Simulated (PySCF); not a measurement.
C₂H₇N₂, SMILES [NH]CCN, multiplicity 2. Geometry optimised at PBE0-D3(BJ)/def2-SVP. The isomer is the one that the SMILES or the coordinates give; other isomers of the formula were not compared. One conformer was computed; it need not be the lowest.

Method: PBE0-D3(BJ)/def2-SVP run with PySCF 2.14.0.

Harmonic wavenumbers (cm⁻¹): 143, 217, 237, 301, 481, 779, 836, 960, 1016, 1113, 1132, 1140, 1207, 1296, 1324, 1378, 1424, 1433, 1495, 1638, 2963, 2970, 3051, 3075, 3414, 3540, 3625. Rotational constants (GHz): 28.55, 4.035, 3.750; symmetry number 1.

Q: Work out the zero-point energy and the ideal-gas rigid-rotor harmonic-oscillator thermochemistry at 298.15 K and 1 atm.

A: ZPE = ½ Σ hcν = ½ × 42187 cm⁻¹ = 60.31 kcal/mol. H − E(el) = 64.39 kcal/mol. Entropy in cal/(mol K): translation 38.15, rotation 24.12, vibration 9.63, spin 1.38, total 73.28. G − E(el) = 42.54 kcal/mol. Cp = 20.17 cal/(mol K). Modes under 150 cm⁻¹ make the vibrational entropy uncertain.
